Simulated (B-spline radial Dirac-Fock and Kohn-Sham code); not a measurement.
**Magnetic form factor of the 6d shell of Cf**

System: the Cf atom, [Rn] 5f10 6d2 (not the ground configuration).

Input of the calculation (task.json; shells as n, l, electrons):

```json
{"items": [{
  "Z": 98,
  "q": 0,
  "cfg": [[1, 0, 2], [2, 0, 2], [2, 1, 6], [3, 0, 2], [3, 1, 6], [3, 2, 10], [4, 0, 2], [4, 1, 6], [4, 2, 10], [4, 3, 14], [5, 0, 2], [5, 1, 6], [5, 2, 10], [5, 3, 10], [6, 0, 2], [6, 1, 6], [6, 2, 2]],
  "A": 251,
  "rrms": 5.8435,
  "do": ["scatter"],
  "s": [0.0, 0.05, 0.06, 0.08, 0.1, 0.12, 0.15, 0.19, 0.24, 0.29, 0.36, 0.45, 0.56, 0.69, 0.85, 1.06, 1.31, 1.63, 2.01, 2.5, 3.09, 3.84, 4.75],
  "pz": [0, 0.1, 0.14, 0.21, 0.3, 0.43, 0.62, 0.9, 1.3, 1.9, 2.7, 3.9, 5.6, 8.1, 12.0, 17.0, 24.0, 35.0, 51.0, 73.0, 110.0],
  "hv_scatter": [1000, 2000, 10000, 17479.3, 30000, 50000, 100000, 500000]
}]}
```

Run with: `python xray_run.py task.json out`

The computed values come from a radial finite-basis atomic code: Dirac-Fock densities. ⟨j_K⟩ is the integral of the 6d radial density with the spherical Bessel function j_K(4πsr), s = sin θ/λ.

```csv
s (Å⁻¹),⟨j0⟩,⟨j2⟩,⟨j4⟩
0,1.0000,0.0000,0.0000
0.05,0.6474,0.1235,0.0118
0.06,0.5450,0.1508,0.0203
0.08,0.3658,0.1841,0.0411
0.1,0.2322,0.1910,0.0615
0.12,0.1403,0.1806,0.0768
0.15,0.0576,0.1513,0.0878
0.19,0.0065,0.1097,0.0869
0.24,-0.0137,0.0679,0.0747
0.29,-0.0147,0.0388,0.0599
0.36,-0.0070,0.0144,0.0409
0.45,0.0021,0.0008,0.0224
0.56,0.0061,-0.0022,0.0085
0.69,0.0045,0.0002,0.0011
0.85,0.0010,0.0027,-0.0006
1.06,-0.0007,0.0025,0.0008
1.31,0.0000,0.0007,0.0018
```

Radial moments of the shell: ⟨r²⟩ = 25.56, ⟨r⁴⟩ = 1489, ⟨r⁶⟩ = 155400 in powers of bohr.
